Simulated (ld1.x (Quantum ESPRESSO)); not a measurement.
## Logarithmic derivatives: carbon (C), RRKJ

C, norm-conserving RRKJ (Kleinman–Bylander form), made with ld1.x (Quantum ESPRESSO) 7.5 (PW91, scalar-relativistic). Core [He], reference 2s1.5 2p2.5. Waves: 2s (bound): rc 1.25 bohr; 2p (bound): rc 3.15 bohr; 3d channel at 0.5 Ry: rc 3.25 bohr. Local part: the d channel. Core correction: none.

The phase is arctan(r·u′/u) with u = r·R(r), unwrapped; energies in Ry, scanned from -3 to 5 Ry. A pole is an energy at which the radial function vanishes at the test radius. The pseudo phase is shifted by a multiple of π to meet the all-electron one at the reference energy, and phase errors are pseudo minus all-electron; the curves can meet again beyond the range given. Levels narrower than the energy grid can be missing from the lists of poles.

Q: For each channel, where are the poles, and over which energies does the pseudopotential scatter like the atom?

A:

```json
{"channel": "s", "radius (bohr)": "3.54", "reference energy (Ry)": "-1.03", "poles, all-electron": "-0.97, 1.96", "poles, pseudo": "-0.97, 1.77, 3.22", "unbroken range about the reference energy with phases within 0.05 rad": "below 0.3", "phase error 1 Ry above the reference energy (rad)": "-0.007"}
{"channel": "p", "radius (bohr)": "3.54", "reference energy (Ry)": "-0.41", "poles, all-electron": "-0.30, 2.15", "poles, pseudo": "-0.30, 2.65", "unbroken range about the reference energy with phases within 0.05 rad": "below 0.3", "phase error 1 Ry above the reference energy (rad)": "+0.164"}
{"channel": "d", "radius (bohr)": "3.54", "reference energy (Ry)": "0.50", "poles, all-electron": "1.67, 4.98", "poles, pseudo": "1.69", "unbroken range about the reference energy with phases within 0.05 rad": "below 2.6", "phase error 1 Ry above the reference energy (rad)": "+0.005"}
```

Phases in the s channel:

```json
{"E (Ry)": "-3.00", "all-electron": "1.399", "pseudo": "1.399"}
{"E (Ry)": "-2.76", "all-electron": "1.390", "pseudo": "1.390"}
{"E (Ry)": "-2.52", "all-electron": "1.380", "pseudo": "1.380"}
{"E (Ry)": "-2.28", "all-electron": "1.367", "pseudo": "1.368"}
{"E (Ry)": "-2.04", "all-electron": "1.352", "pseudo": "1.352"}
{"E (Ry)": "-1.80", "all-electron": "1.331", "pseudo": "1.331"}
{"E (Ry)": "-1.56", "all-electron": "1.298", "pseudo": "1.298"}
{"E (Ry)": "-1.32", "all-electron": "1.224", "pseudo": "1.224"}
{"E (Ry)": "-1.08", "all-electron": "-0.082", "pseudo": "-0.082"}
{"E (Ry)": "-0.84", "all-electron": "-1.736", "pseudo": "-1.736"}
{"E (Ry)": "-0.60", "all-electron": "-1.835", "pseudo": "-1.836"}
{"E (Ry)": "-0.36", "all-electron": "-1.914", "pseudo": "-1.916"}
{"E (Ry)": "-0.12", "all-electron": "-2.022", "pseudo": "-2.027"}
{"E (Ry)": "0.12", "all-electron": "-2.219", "pseudo": "-2.235"}
{"E (Ry)": "0.36", "all-electron": "-2.688", "pseudo": "-2.751"}
{"E (Ry)": "0.60", "all-electron": "-3.613", "pseudo": "-3.717"}
{"E (Ry)": "0.84", "all-electron": "-4.204", "pseudo": "-4.262"}
{"E (Ry)": "1.08", "all-electron": "-4.442", "pseudo": "-4.480"}
{"E (Ry)": "1.32", "all-electron": "-4.561", "pseudo": "-4.592"}
{"E (Ry)": "1.56", "all-electron": "-4.633", "pseudo": "-4.663"}
{"E (Ry)": "1.80", "all-electron": "-4.685", "pseudo": "-4.719"}
{"E (Ry)": "2.04", "all-electron": "-4.726", "pseudo": "-4.770"}
{"E (Ry)": "2.28", "all-electron": "-4.762", "pseudo": "-4.831"}
{"E (Ry)": "2.52", "all-electron": "-4.798", "pseudo": "-4.944"}
{"E (Ry)": "2.76", "all-electron": "-4.837", "pseudo": "-5.745"}
{"E (Ry)": "3.00", "all-electron": "-4.886", "pseudo": "-7.694"}
{"E (Ry)": "3.24", "all-electron": "-4.954", "pseudo": "-7.862"}
{"E (Ry)": "3.48", "all-electron": "-5.068", "pseudo": "-7.944"}
{"E (Ry)": "3.72", "all-electron": "-5.313", "pseudo": "-8.021"}
{"E (Ry)": "3.96", "all-electron": "-6.024", "pseudo": "-8.131"}
{"E (Ry)": "4.20", "all-electron": "-7.048", "pseudo": "-8.353"}
{"E (Ry)": "4.44", "all-electron": "-7.440", "pseudo": "-9.035"}
{"E (Ry)": "4.68", "all-electron": "-7.594", "pseudo": "-10.182"}
{"E (Ry)": "4.92", "all-electron": "-7.675", "pseudo": "-10.591"}
```

The calculation behind this needed 5.4 s of wall time on one thread (processor not recorded).
